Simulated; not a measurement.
Program: an electronic-structure code. Geometries: PBE0-D4/def2-TZVP. ΔE: electronic, gas phase. CCSD(T)/CBS is the MP2 limit (def2-TZVPP, def2-QZVPP) plus CCSD(T) − MP2 in def2-TZVPP, frozen cores. DFT in def2-TZVPP. HSE06 is defined as in plane-wave codes. Elements past krypton have def2 core potentials. For I outer-core shells are correlated without core-valence functions, which leaves a few kJ/mol of doubt a bond. Each species was taken in one conformer, which may not be the lowest.

Consider the isomerisation: `C[Si](Cl)(Cl)I` → `ClC[SiH](Cl)I`.

`C[Si](Cl)(Cl)I`:

Cartesian coordinates in Å:
```
C 0.540 0.298 0.872
Si -0.442 -0.170 -0.618
Cl -2.293 -0.829 -0.062
Cl -0.687 1.452 -1.836
I 0.671 -1.929 -1.871
H 0.023 1.089 1.419
H 1.526 0.657 0.571
H 0.662 -0.568 1.525
```

`ClC[SiH](Cl)I`:

```xyz
8

Cl    1.835    0.704   -1.154
C     0.111    0.718   -0.715
Si   -0.225   -0.682    0.483
Cl   -2.253   -0.767    0.768
I     0.904   -0.271    2.587
H    -0.474    0.584   -1.626
H    -0.128    1.688   -0.280
H     0.231   -1.975   -0.064
```

CCSD(T)/CBS gives +1.86 eV.

Another level gave +1.92 eV. Which?
A. PBE-D4/def2-TZVPP
B. HSE06-D4/def2-TZVPP
C. r2SCANh-D4/def2-TZVPP
D. B97M-V/def2-TZVPP

C. r2SCANh-D4 1.92, HSE06-D4 1.87, PBE-D4 1.82, B97M-V 1.96 eV.

Largest T1 diagnostic among the species: 0.009.

Leaving LDA and LC-ωPBE aside and taking each functional with its dispersion term where it has one, the values, not all of them listed here, spread over 0.16 eV, from BLYP-D4 to B97M-V. From BLYP to BHLYP (50 % exact exchange), in def2-TZVPP and without D4, ΔE moves by +0.09 eV. At CCSD(T), def2-SVP lies −0.05 eV from the extrapolated value and def2-TZVPP −0.02 eV.

CCSD(T)/CBS has its own doubt, a few kJ/mol and more with outer-core shells, so smaller differences from it don't rank the levels.

Wall times of runs on species here (8 atoms): BLYP-D4/def2-TZVPP single point (2 runs), 1.4 to 3.2 s each; LC-wPBE/def2-TZVPP single point, 3.5 s; PBE0-D4/def2-TZVPP single point (2 runs), 3.7 to 8.5 s each; B97M-V/def2-TZVPP single point (2 runs), 5 to 13 s each; PBE0-D4/def2-TZVP relaxation (2 runs), 20 to 37 s each; CCSD(T)/def2-TZVPP single point (2 runs), 99 s to 4.6 min each. They ran on 4 threads of Intel Xeon Platinum 8581C (where recorded). Some hosts were shared, so the times are rough. The program was a development build.
